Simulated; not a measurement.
`[CH3][SnH2][GeH3]` + `C1=CN1` → `[GeH3][N]1C=C1` + `[CH3][SnH3]` at 500 K and 1 bar (cleavage of the Ge–Sn bond).

Gas-phase electronic energies from the program, PBE0-D4/def2-TZVP geometries. CBS: MP2 limit from def2 TZ/QZ plus the TZ coupled-cluster correction, frozen cores. Elements past krypton have def2 core potentials. For Ge, Sn outer-core shells are correlated without core-valence functions, which leaves a few kJ/mol of doubt a bond. Scalar relativity is left out up to krypton.

| species | CCSD(T)/CBS energy (Eh) | H − E (kJ/mol) | S (J/(mol·K)) |
| --- | --- | --- | --- |
| `[CH3][SnH2][GeH3]` | -2332.99556 | 241.2 | 443.7 |
| `C1=CN1` | -132.46664 | 139.6 | 280.9 |
| `[GeH3][N]1C=C1` | -2209.77329 | 188.0 | 379.6 |
| `[CH3][SnH3]` | -255.66383 | 180.3 | 330.7 |

H − E and S are ideal-gas, rigid-rotor, harmonic terms from PBE0-D4/def2-TZVP. 1 Eh = 2625.50 kJ/mol, R = 8.31446 J/(mol·K).

Problem. By hand: ΔE, ΔH, ΔS and ΔG.

Solution. ΔE = (-2209.77329) + (-255.66383) − (-2332.99556) − (-132.46664) = 0.02508 Eh = 65.8 kJ/mol. Δ(H − E) = 188.0 + 180.3 − 241.2 − 139.6 = -12.5, so ΔH = 53.3 kJ/mol. ΔS = 379.6 + 330.7 − 443.7 − 280.9 = -14.3 J/(mol·K). ΔG = 53.3 − 500 × (-14.3)/1000 = 60.4 kJ/mol.

Problem. By hand: the equilibrium constant, and the temperature at which ΔG would vanish if ΔH and ΔS stayed fixed.

Solution. log₁₀ K = −ΔG/(RT ln 10) = -6.3. ΔH and −TΔS have one sign here, so there is no such temperature.

The number of gas molecules stays the same, so ΔS is small and ΔH decides. A doubt of 5 kJ/mol in ΔE shifts log₁₀ K by 0.5 here. These are equilibria of isolated gas molecules and say nothing of rates. Largest T1 diagnostic: 0.013 (customary marks: 0.02 for closed shells, 0.045 for open ones).

Wall times of runs on species here (6 to 11 atoms): PBE0-D4/def2-TZVP relaxation (4 runs), 4.8 to 22 s each; PBE0-D4/def2-TZVP vibrational analysis (4 runs), 23 s to 2.4 min each. They ran on 2 to 4 threads of AMD EPYC 9R45 or Arm Neoverse V2 (where recorded). Some hosts were shared, so the times are rough. The program was a development build.
